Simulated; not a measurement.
A set of 12 reactions (ligand exchange), with CCSD(T)/CBS values in kJ/mol:

| reaction | ΔE |
| --- | --- |
| `[CH3][Sn]([CH3])([CH3])[Cl]` + `CC(C)(C)N` → `CC(C)(C)[NH][Sn]([CH3])([CH3])[Cl]` + CH₄ | -30.9 |
| `O=C=[N][GaH][Cl]` + `CCNC` → `CC[N](C)[GaH][Cl]` + `N=C=O` | 29.3 |
| `C[CH2][GaH][NH2]` + HBr → `[NH2][GaH][Br]` + `CC` | -153.0 |
| `FC[S][SnH2][Cl]` + `O[SiH3]` → `[SiH3][O][SnH2][Cl]` + `FCS` | 20.2 |
| `[CH3][SnH2][CH3]` + H–F → `[CH3][SnH2][F]` + CH₄ | -81.0 |
| `N[SiH2]S[SiH](N)Cl` + H–F → `N[SiH2]S[SiH](N)F` + HCl | -41.5 |
| `C=C[CH2][Al]([F])[Cl]` + CH₃SH → `C[S][Al]([F])[Cl]` + `C=CC` | -103.5 |
| `CN[SiH2][SiH3]` + H–F → `F[SiH3]` + `CN[SiH3]` | -129.1 |
| `[SiH3]C[SiH](Cl)Cl` + H–F → `F[SiH](Cl)C[SiH3]` + HCl | -39.7 |
| `CCB(F)F` + HCl → `CCB(F)Cl` + H–F | 60.0 |
| `[CH3][Sn]([CH3])([CH3])[Cl]` + HCl → `[CH3][Sn]([CH3])([Cl])[Cl]` + CH₄ | -117.8 |
| `[F][Al]([SH])[Br]` + H₂S → `[SH][Al]([SH])[Br]` + H–F | 65.4 |

Program: an electronic-structure code. Geometries: PBE0-D4/def2-TZVP. ΔE: electronic, gas phase. CBS: MP2 limit from def2 TZ/QZ plus the TZ coupled-cluster correction, frozen cores. This one scheme is used for every species. DFT in def2-TZVPP. Elements past krypton have def2 core potentials. For Br, Ga, Sn outer-core shells are correlated without core-valence functions, which leaves a few kJ/mol of doubt a bond. Scalar relativity is left out up to krypton. Each species was taken in one conformer, which may not be the lowest.

Give the mean, mean absolute and largest difference (level minus CCSD(T)/CBS, kJ/mol) for: PBE-D4, ωB97M-V, B2PLYP, PBE, r2SCAN, PBE0, HF/def2-TZVPP, MP2/def2-TZVPP, SCS-MP2/def2-TZVPP, CCSD/def2-TZVPP, CCSD(T)/def2-TZVPP, HF/def2-QZVPP, MP2/def2-QZVPP, CCSD/CBS(def2). (An estimate is asked.)

The calculation gave: 
```
             level  mean  mean absolute  largest
            PBE-D4   2.6            6.7     24.3
           ωB97M-V  -0.3            5.0     -8.9
            B2PLYP  -2.6            8.3    -13.4
               PBE   2.4            5.7     18.0
            r2SCAN  -1.6            6.7    -17.0
              PBE0   2.5            6.4     17.8
     HF/def2-TZVPP  -7.0           23.6     40.6
    MP2/def2-TZVPP   0.3            3.4     -7.5
SCS-MP2/def2-TZVPP  -1.7            4.6    -15.6
   CCSD/def2-TZVPP   0.2            5.4      8.3
CCSD(T)/def2-TZVPP   0.6            3.1      4.9
     HF/def2-QZVPP  -7.6           24.9     40.8
    MP2/def2-QZVPP  -0.2            3.4     -7.9
    CCSD/CBS(def2)  -0.4            3.2      5.4
```

The largest T1 diagnostic in the set is 0.018, for `N=C=O` (customary mark 0.02).

CCSD(T)/CBS is a level of theory with its own doubt, and the functionals carry their triple-zeta basis error, so these figures describe this set and don't rank the functionals.

Wall-clock times of runs on species here (2 to 25 atoms): PBE-D4/def2-TZVPP single point (37 runs), 0.2 to 13 s each on 2 to 6 threads, plus one NVIDIA H100 GPU for 6 of the runs; wB97M-V/def2-TZVPP single point (37 runs), 0.55 to 44 s each on 2 to 6 threads, plus one NVIDIA H100 GPU for 6 of the runs; MP2/def2-QZVPP single point (27 runs), 3.4 to 42 s each on 2 to 6 threads, plus one NVIDIA H100 GPU for 6 of the runs; PBE0-D4/def2-TZVP vibrational analysis (30 runs), 1.2 s to 5.1 min each on 2 to 4 threads, plus one NVIDIA H100 GPU for 2 of the runs. They ran on various AMD EPYC, Arm Neoverse and Intel Xeon processors (where recorded). Some hosts and some GPUs were shared, and the program was a development build.
